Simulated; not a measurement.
Values are calculated unless marked as measured or tabulated.
Q: Successive ionisation energies (eV) of one element, from differences of total energies of ions in their ground configurations, starting at charge 66: 7685.2, 7858.3, 8032.8, 8410.9, 8594.3, 8779.0, 8965.1, 9462.4, 9621.8, 9781.6, 9941.6, 11110.2, 11289.0, 11671.1, 11828.3, 24646, 25075, 25505, 25937, 30269, 30797, 31524. Level of theory: Dirac Kohn-Sham, relativistic LDA (MacDonald-Vosko exchange, VWN5 correlation), spin-unpolarised, spherical densities, finite nucleus; open shells fill j = l - 1/2 first; Fermi nuclear charge, rms radius 5.6995 fm (a radial shooting solver on a logarithmic mesh with Libxc functionals). Which element is it?

A: Protactinium (Z = 91). The first species listed is Pa66+ in [Ar] 3d7, the last Pa87+ in [He] 2s2.

Cost: 23 timed runs behind this took 0.01 to 0.06 s of wall time each (median 0.04 s), on one thread (processor not recorded).
